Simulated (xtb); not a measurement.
xtb input (GFN2-xTB):

```bash
xtb mol.xyz --gfn 2 --ohess tight --chrg 0 --uhf 2
```
mol.xyz:
```
2

Ta    -0.54659471    -0.46627744    -0.72656067
F      0.53629755     0.45825633     0.69874470
```

Output:

```
           -------------------------------------------------
          |                Calculation Setup                |
           -------------------------------------------------

           -------------------------------------------------
          |                 G F N 2 - x T B                 |
           -------------------------------------------------

        Reference                      10.1021/acs.jctc.8b01176
      * Hamiltonian:
        H0-scaling (s, p, d)           1.850000    2.230000    2.230000
        zeta-weighting                 0.500000
      * Dispersion:
        s8                             2.700000
        a1                             0.520000
        a2                             5.000000
        s9                             5.000000
      * Repulsion:
        kExp                           1.500000    1.000000
        rExp                           1.000000
      * Coulomb:
        alpha                          2.000000
        third order                    shell-resolved
        anisotropic                    true
        a3                             3.000000
        a5                             4.000000
        cn-shift                       1.200000
        cn-exp                         4.000000
        max-rad                        5.000000

          ...................................................
          :                      SETUP                      :
          :.................................................:
          :  # basis functions                  14          :
          :  # atomic orbitals                  13          :
          :  # shells                            5          :
          :  # electrons                        12          :
          :  max. iterations                   250          :
          :  Hamiltonian                  GFN2-xTB          :
          :  restarted?                      false          :
          :  GBSA solvation                  false          :
          :  PC potential                    false          :
          :  electronic temp.          300.0000000     K    :
          :  accuracy                    1.0000000          :
          :  -> integral cutoff          0.2500000E+02      :
          :  -> integral neglect         0.1000000E-07      :
          :  -> SCF convergence          0.1000000E-05 Eh   :
          :  -> wf. convergence          0.1000000E-03 e    :
          :  Broyden damping             0.4000000          :
          :  net charge                          0          :
          :  unpaired electrons                  2          :
          ...................................................

 iter      E             dE          RMSdq      gap      omega  full diag
   1     -6.4969918 -0.649699E+01  0.143E+01    0.55       0.0  T
   2     -6.6718607 -0.174869E+00  0.334E+01    0.25       1.0  T
   3     -6.6762518 -0.439105E-02  0.314E+01    0.24       1.0  T
   4     -6.7089984 -0.327466E-01  0.582E+00    0.12       1.0  T
   5     -6.7072854  0.171301E-02  0.719E+00    0.13       1.0  T
   6     -6.7125190 -0.523360E-02  0.752E-01    0.13       1.0  T
[...]

 ---------------------------------------------------------------------------
     #   Z sym  total        # sym  WBO       # sym  WBO       # sym  WBO
 ---------------------------------------------------------------------------
     1  73 Ta   1.112 --     2 F    1.112
     2   9 F    1.112 --     1 Ta   1.112
 ---------------------------------------------------------------------------

Topologies differ in total number of bonds
Writing topology from bond orders to xtbtopo.mol

molecular dipole:
                 x           y           z       tot (Debye)
 q only:       -0.803      -0.685      -1.056
   full:       -0.960      -0.820      -1.264       4.542
molecular quadrupole (traceless):
Molecule has the following symmetry elements: (Cinf) (sigma)
It seems to be the Cinfv point group
                xx          xy          yy          xz          yz          zz
 q only:       -0.017       0.019      -0.025       0.047       0.039       0.043
  q+dip:       -0.112       0.529      -0.282       0.837       0.713       0.394
   full:       -0.253       1.315      -0.673       2.049       1.748       0.927

           -------------------------------------------------
          |                Geometry Summary                 |
           -------------------------------------------------

      molecular mass/u    :      199.9462788
   center of mass at/Å    :       -0.4552176      -0.3882581      -0.6062822
  moments of inertia/u·Å² :       -0.2235437E-14   0.7349781E+02   0.7349781E+02
rotational constants/cm⁻¹ :       -0.7541091E+16   0.2293624E+00   0.2293624E+00

           -------------------------------------------------
          |               Frequency Printout                |
           -------------------------------------------------
 vibrational frequencies (cm⁻¹)
eigval :        0.00     0.00     0.00     0.00     0.00   226.45
 reduced masses (amu)
   1:165.56   2:165.56   3:165.56   4: 34.39   5: 34.39   6: 34.39
 IR intensities (km·mol⁻¹)
   1:  0.00   2:  0.00   3:  0.00   4: 11.85   5: 11.85   6: 39.16
 Raman intensities (Ä⁴*amu⁻¹)
   1:  0.00   2:  0.00   3:  0.00   4:  0.00   5:  0.00   6:  0.00
 output can be read by thermo (or use thermo option).
 writing <g98.out> molden fake output.
 recommended (thermochemical) frequency scaling factor: 1.0
           -------------------------------------------------
          |             Thermodynamic Functions             |
           -------------------------------------------------

cin symmetry found (for desy threshold:  0.10E+00) used in thermo

          ...................................................
          :                      SETUP                      :
          :.................................................:
          :  # frequencies                           1      :
          :  # imaginary freq.                       0      :
          :  linear?                              true      :
          :  only rotor calc.                    false      :
          :  symmetry                              cin      :
          :  rotational number                       1      :
          :  scaling factor                  1.0000000      :
          :  rotor cutoff                   50.0000000 cm⁻¹ :
          :  imag. cutoff                  -20.0000000 cm⁻¹ :
          :.................................................:

    mode    ω/cm⁻¹     T·S(HO)/kcal·mol⁻¹    T·S(FR)/kcal·mol⁻¹   T·S(vib)
   ------------------------------------------------------------------------
       1    226.45    -0.56854 ( 99.76%)    -0.60862 (  0.24%)    -0.56863
   ------------------------------------------------------------------------

   temp. (K)  partition function   enthalpy   heat capacity  entropy
                                   cal/mol     cal/K/mol   cal/K/mol   J/K/mol
 298.15  VIB   1.50                  326.583      1.799      1.907
         ROT   903.                  592.502      1.987     15.513
         INT  0.136E+04              919.085      3.786     17.420
         TR   0.274E+28             1481.254      4.968     41.764
         TOT                        2400.3386     8.7543    59.1847   247.6287

       T/K    H(0)-H(T)+PV         H(T)/Eh          T*S/Eh         G(T)/Eh
   ------------------------------------------------------------------------
    298.15    0.382518E-02    0.434108E-02    0.281206E-01   -0.237795E-01
   ------------------------------------------------------------------------

         :::::::::::::::::::::::::::::::::::::::::::::::::::::
         ::                  THERMODYNAMIC                  ::
         :::::::::::::::::::::::::::::::::::::::::::::::::::::
         :: total free energy          -6.735492504067 Eh   ::
         ::.................................................::
         :: total energy               -6.711713033280 Eh   ::
         :: zero point energy           0.000515899157 Eh   ::
Note: The following floating-point exceptions are signalling: IEEE_DENORMAL
normal termination of xtb
         :: G(RRHO) w/o ZPVE           -0.024295369945 Eh   ::
         :: G(RRHO) contrib.           -0.023779470787 Eh   ::
         :::::::::::::::::::::::::::::::::::::::::::::::::::::

optimized geometry written to: xtbopt.xyz

           -------------------------------------------------
          | TOTAL ENERGY               -6.711713033280 Eh   |
          | TOTAL ENTHALPY             -6.707371951108 Eh   |
          | TOTAL FREE ENERGY          -6.735492504067 Eh   |
          | GRADIENT NORM               0.000044360803 Eh/α |
          | HOMO-LUMO GAP               0.115177452138 eV   |
           -------------------------------------------------

------------------------------------------------------------------------
------------------------------------------------------------------------
 total:
 SCF:
 ANC optimizer:
 analytical hessian:
```
